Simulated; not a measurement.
A nudged elastic band was laid between two geometries of CH3FSTe (7 atoms, charge 0, multiplicity 1).

Level of theory: RKS PBE-D4/def2-SVP.

- movable images: 7
- climbing image: yes
- spring: 5.0 eV/Å²
- optimiser: quadratic models (default)
- start path: through a guess of the saddle point
- force threshold: 0.03 eV/Å
- iteration limit: 60
- end points: relaxed

Initial state:

```xyz
7
Properties=species:S:1:pos:R:3
F 1.177 -1.391 -0.078
C 0.186 -0.442 0.014
S 0.643 0.970 1.045
Te -0.164 0.293 -2.054
H -0.742 -0.928 0.376
H 0.521 0.320 2.245
H -1.560 1.111 -1.593
```

Final state:

```xyz
7
Properties=species:S:1:pos:R:3
F 1.253 -0.930 -0.282
C -0.002 -0.505 0.066
S 0.038 0.940 1.167
Te -1.209 0.029 -1.707
H -0.550 -1.352 0.532
H 0.807 0.344 2.131
H -0.276 1.405 -1.952
```

**Question.** What changes between the two ends?

**Answer.** No bond is made or broken. The dihedral S3–C2–Te4–H7 goes from -69 to 53°.

**Question.** What energy profile does the band end with?

**Answer.** It converged. The highest image is number 4 of 0 to 8, 0.037 eV above the first end and 0.067 eV above the last; the last end lies 0.031 eV below the first. A vibrational analysis at the climbing image gives one clearly imaginary mode, 159i cm⁻¹: a first-order saddle point.

```json
{"image": "0", "path coordinate (Å)": "0.00", "energy (eV)": "0.000", "dihedral S3–C2–Te4–H7 (°)": "-69"}
{"image": "1", "path coordinate (Å)": "0.28", "energy (eV)": "0.004", "dihedral S3–C2–Te4–H7 (°)": "-56"}
{"image": "2", "path coordinate (Å)": "0.56", "energy (eV)": "0.016", "dihedral S3–C2–Te4–H7 (°)": "-41"}
{"image": "3", "path coordinate (Å)": "0.84", "energy (eV)": "0.030", "dihedral S3–C2–Te4–H7 (°)": "-26"}
{"image": "4", "path coordinate (Å)": "1.12", "energy (eV)": "0.037", "dihedral S3–C2–Te4–H7 (°)": "-10"}
{"image": "5", "path coordinate (Å)": "1.43", "energy (eV)": "0.025", "dihedral S3–C2–Te4–H7 (°)": "6"}
{"image": "6", "path coordinate (Å)": "1.73", "energy (eV)": "-0.001", "dihedral S3–C2–Te4–H7 (°)": "22"}
{"image": "7", "path coordinate (Å)": "2.04", "energy (eV)": "-0.023", "dihedral S3–C2–Te4–H7 (°)": "38"}
{"image": "8", "path coordinate (Å)": "2.34", "energy (eV)": "-0.031", "dihedral S3–C2–Te4–H7 (°)": "53"}
```

**Question.** What is the geometry of the highest image?

**Answer.** 
```xyz
7
Properties=species:S:1:pos:R:3
F 1.331 -1.212 -0.137
C 0.146 -0.535 0.015
S 0.310 0.989 0.982
Te -0.632 -0.018 -2.007
H -0.589 -1.221 0.482
H 0.484 0.365 2.186
H -0.989 1.564 -1.567
```

**Question.** What are the harmonic wavenumbers there?

**Answer.** 159i, 167, 222, 253, 388, 516, 588, 756, 891, 1027, 1085, 1271, 2067, 2574, 3028 cm⁻¹.

The band took 7 iterations and about 2.3 core-minutes.

The run took 2.3 min on 1 thread of Arm Neoverse V2 (shared host), peak memory 0.12 GiB.
